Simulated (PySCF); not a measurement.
Isomers of C6H16N2.

All values: PBE0/pcSseg-1 (PySCF) at GFN2-xTB geometries, gas phase, one conformer each.

Task: Rank by the lowest Hirshfeld charge on any atom, highest value first.
A. `[CH3:1][N:2]([NH2:3])[CH2:4][C:5]([CH3:6])([CH3:7])[CH3:8]` with C1–N2–N3–H -69° and 50°, C1–N2–C4–C5 159°
B. `[CH3:1][CH2:2][CH2:3][N:4]([NH2:5])[CH:6]([CH3:7])[CH3:8]` with C1–C2–C3–N4 -60°, C2–C3–N4–N5 -75°, C3–N4–N5–H 78° and -42°, C3–N4–C6–C7 -168°
C. `[CH3:1][CH2:2][N:3]([CH3:4])[N:5]([CH3:6])[CH2:7][CH3:8]` with C1–C2–N3–C4 170°, C2–N3–N5–C6 -84°, N3–N5–C7–C8 -57°
D. `[CH3:1][CH2:2][C@@H:3]([CH2:4][CH2:5][NH2:6])[NH:7][CH3:8]` with C1–C2–C3–C4 173°, C2–C3–C4–C5 -76°, C3–C4–C5–N6 -170°, C4–C5–N6–H -63° and 179°, C2–C3–N7–C8 162°

Result: C (-0.130 e), A (-0.157 e), B (-0.169 e), D (-0.242 e).

Task: Rank by the lowest IAO charge on any atom, lowest value first.
A. `[CH3:1][CH2:2][N:3]([CH3:4])[N:5]([CH3:6])[CH2:7][CH3:8]` with C1–C2–N3–C4 170°, C2–N3–N5–C6 -84°, N3–N5–C7–C8 -57°
B. `[CH3:1][CH2:2][N:3]([NH2:4])[C:5]([CH3:6])([CH3:7])[CH3:8]` with C1–C2–N3–N4 -71°, C2–N3–N4–H 78° and -41°
C. `[CH3:1][CH2:2][C@@H:3]([CH2:4][CH2:5][NH2:6])[NH:7][CH3:8]` with C1–C2–C3–C4 173°, C2–C3–C4–C5 -76°, C3–C4–C5–N6 -170°, C4–C5–N6–H -63° and 179°, C2–C3–N7–C8 162°
D. `[CH3:1][CH2:2][N:3]([NH:4][CH3:5])[CH:6]([CH3:7])[CH3:8]` with C1–C2–N3–N4 69°, C2–N3–N4–C5 -144°, C2–N3–C6–C7 75°

Result: C (-0.579 e), B (-0.476 e), D (-0.437 e), A (-0.418 e).

Task: Rank by the highest Hirshfeld charge on any atom, lowest value first.
A. `[CH3:1][CH2:2][NH:3][N:4]([CH3:5])[CH:6]([CH3:7])[CH3:8]` with C1–C2–N3–N4 -66°, C2–N3–N4–C5 -86°, N3–N4–C6–C7 -56°
B. `[CH3:1][CH2:2][C@@H:3]([CH2:4][CH2:5][NH2:6])[NH:7][CH3:8]` with C1–C2–C3–C4 173°, C2–C3–C4–C5 -76°, C3–C4–C5–N6 -170°, C4–C5–N6–H -63° and 179°, C2–C3–N7–C8 162°
C. `[CH3:1][CH2:2][N:3]([CH2:4][CH3:5])[N:6]([CH3:7])[CH3:8]` with C1–C2–N3–C4 166°, C2–N3–C4–C5 -80°, C2–N3–N6–C7 -84°

Result: C (+0.044 e), A (+0.097 e), B (+0.108 e).

All values together:

```json
{"SMILES": "CCN(C)N(C)CC", "μ (D)": "1.11", "HOMO (eV)": "-6.12", "LUMO (eV)": "1.41", "lowest IAO charge (e)": "-0.418 (C)", "highest IAO charge (e)": "+0.150 (H)", "lowest Hirshfeld charge (e)": "-0.130 (C)", "highest Hirshfeld charge (e)": "+0.044 (H)"}
{"SMILES": "CCCNN(C)CC", "μ (D)": "1.37", "HOMO (eV)": "-5.98", "LUMO (eV)": "1.37", "lowest IAO charge (e)": "-0.417 (C)", "highest IAO charge (e)": "+0.242 (H)", "lowest Hirshfeld charge (e)": "-0.130 (C)", "highest Hirshfeld charge (e)": "+0.105 (H)"}
{"SMILES": "CCCN(N)C(C)C", "μ (D)": "1.45", "HOMO (eV)": "-6.20", "LUMO (eV)": "1.19", "lowest IAO charge (e)": "-0.477 (N)", "highest IAO charge (e)": "+0.254 (H)", "lowest Hirshfeld charge (e)": "-0.169 (N)", "highest Hirshfeld charge (e)": "+0.109 (H)"}
{"SMILES": "CCNN(C)C(C)C", "μ (D)": "1.37", "HOMO (eV)": "-6.43", "LUMO (eV)": "1.48", "lowest IAO charge (e)": "-0.424 (C)", "highest IAO charge (e)": "+0.213 (H)", "lowest Hirshfeld charge (e)": "-0.132 (C)", "highest Hirshfeld charge (e)": "+0.097 (H)"}
{"SMILES": "CN(N)CC(C)(C)C", "μ (D)": "2.02", "HOMO (eV)": "-6.25", "LUMO (eV)": "1.22", "lowest IAO charge (e)": "-0.469 (N)", "highest IAO charge (e)": "+0.252 (H)", "lowest Hirshfeld charge (e)": "-0.157 (N)", "highest Hirshfeld charge (e)": "+0.114 (H)"}
{"SMILES": "CCN(CC)N(C)C", "μ (D)": "1.08", "HOMO (eV)": "-6.06", "LUMO (eV)": "1.44", "lowest IAO charge (e)": "-0.419 (C)", "highest IAO charge (e)": "+0.157 (H)", "lowest Hirshfeld charge (e)": "-0.131 (C)", "highest Hirshfeld charge (e)": "+0.044 (H)"}
{"SMILES": "CCN(N)C(C)(C)C", "μ (D)": "1.44", "HOMO (eV)": "-6.20", "LUMO (eV)": "1.29", "lowest IAO charge (e)": "-0.476 (N)", "highest IAO charge (e)": "+0.255 (H)", "lowest Hirshfeld charge (e)": "-0.164 (N)", "highest Hirshfeld charge (e)": "+0.110 (H)"}
{"SMILES": "CC[C@@H](CCN)NC", "μ (D)": "1.29", "HOMO (eV)": "-6.15", "LUMO (eV)": "1.55", "lowest IAO charge (e)": "-0.579 (N)", "highest IAO charge (e)": "+0.241 (H)", "lowest Hirshfeld charge (e)": "-0.242 (N)", "highest Hirshfeld charge (e)": "+0.108 (H)"}
{"SMILES": "CCC(C)(C)NNC", "μ (D)": "1.66", "HOMO (eV)": "-6.41", "LUMO (eV)": "1.23", "lowest IAO charge (e)": "-0.436 (C)", "highest IAO charge (e)": "+0.223 (H)", "lowest Hirshfeld charge (e)": "-0.132 (C)", "highest Hirshfeld charge (e)": "+0.101 (H)"}
{"SMILES": "CCN(NC)C(C)C", "μ (D)": "1.45", "HOMO (eV)": "-6.16", "LUMO (eV)": "1.32", "lowest IAO charge (e)": "-0.437 (C)", "highest IAO charge (e)": "+0.214 (H)", "lowest Hirshfeld charge (e)": "-0.130 (C)", "highest Hirshfeld charge (e)": "+0.095 (H)"}
{"SMILES": "CC(C)NNC(C)C", "μ (D)": "0.20", "HOMO (eV)": "-5.39", "LUMO (eV)": "1.43", "lowest IAO charge (e)": "-0.441 (C)", "highest IAO charge (e)": "+0.238 (H)", "lowest Hirshfeld charge (e)": "-0.134 (C)", "highest Hirshfeld charge (e)": "+0.102 (H)"}
{"SMILES": "CNN(C)C(C)(C)C", "μ (D)": "1.24", "HOMO (eV)": "-6.15", "LUMO (eV)": "1.38", "lowest IAO charge (e)": "-0.438 (C)", "highest IAO charge (e)": "+0.216 (H)", "lowest Hirshfeld charge (e)": "-0.133 (C)", "highest Hirshfeld charge (e)": "+0.098 (H)"}
```

Conformers: `[CH3:1][CH2:2][N:3]([CH3:4])[N:5]([CH3:6])[CH2:7][CH3:8]` with C1–C2–N3–C4 170°, C2–N3–N5–C6 -84°, N3–N5–C7–C8 -57°; `[CH3:1][CH2:2][CH2:3][NH:4][N:5]([CH3:6])[CH2:7][CH3:8]` with C1–C2–C3–N4 -62°, C2–C3–N4–N5 175°, C3–N4–N5–C6 50°, N4–N5–C7–C8 -57°; `[CH3:1][CH2:2][CH2:3][N:4]([NH2:5])[CH:6]([CH3:7])[CH3:8]` with C1–C2–C3–N4 -60°, C2–C3–N4–N5 -75°, C3–N4–N5–H 78° and -42°, C3–N4–C6–C7 -168°; `[CH3:1][CH2:2][NH:3][N:4]([CH3:5])[CH:6]([CH3:7])[CH3:8]` with C1–C2–N3–N4 -66°, C2–N3–N4–C5 -86°, N3–N4–C6–C7 -56°; `[CH3:1][N:2]([NH2:3])[CH2:4][C:5]([CH3:6])([CH3:7])[CH3:8]` with C1–N2–N3–H -69° and 50°, C1–N2–C4–C5 159°; `[CH3:1][CH2:2][N:3]([CH2:4][CH3:5])[N:6]([CH3:7])[CH3:8]` with C1–C2–N3–C4 166°, C2–N3–C4–C5 -80°, C2–N3–N6–C7 -84°; `[CH3:1][CH2:2][N:3]([NH2:4])[C:5]([CH3:6])([CH3:7])[CH3:8]` with C1–C2–N3–N4 -71°, C2–N3–N4–H 78° and -41°; `[CH3:1][CH2:2][C@@H:3]([CH2:4][CH2:5][NH2:6])[NH:7][CH3:8]` with C1–C2–C3–C4 173°, C2–C3–C4–C5 -76°, C3–C4–C5–N6 -170°, C4–C5–N6–H -63° and 179°, C2–C3–N7–C8 162°; `[CH3:1][CH2:2][C:3]([CH3:4])([CH3:5])[NH:6][NH:7][CH3:8]` with C1–C2–C3–C4 -54°, C2–C3–N6–N7 62°, C3–N6–N7–C8 -152°; `[CH3:1][CH2:2][N:3]([NH:4][CH3:5])[CH:6]([CH3:7])[CH3:8]` with C1–C2–N3–N4 69°, C2–N3–N4–C5 -144°, C2–N3–C6–C7 75°; `[CH3:1][CH:2]([CH3:3])[NH:4][NH:5][CH:6]([CH3:7])[CH3:8]` with C1–C2–N4–N5 -154°, C2–N4–N5–C6 179°, N4–N5–C6–C7 61°; `[CH3:1][NH:2][N:3]([CH3:4])[C:5]([CH3:6])([CH3:7])[CH3:8]` with C1–N2–N3–C4 88°.

Cost: 12 timed runs behind this (PBE0/pcSseg-1 NMR shielding; inputs of 24 atoms) took 21 s to 2.8 min of wall time each (median 52 s), on one thread of various AMD EPYC, Arm Neoverse and Intel Xeon processors (where recorded). Some hosts were shared, so the times are rough.
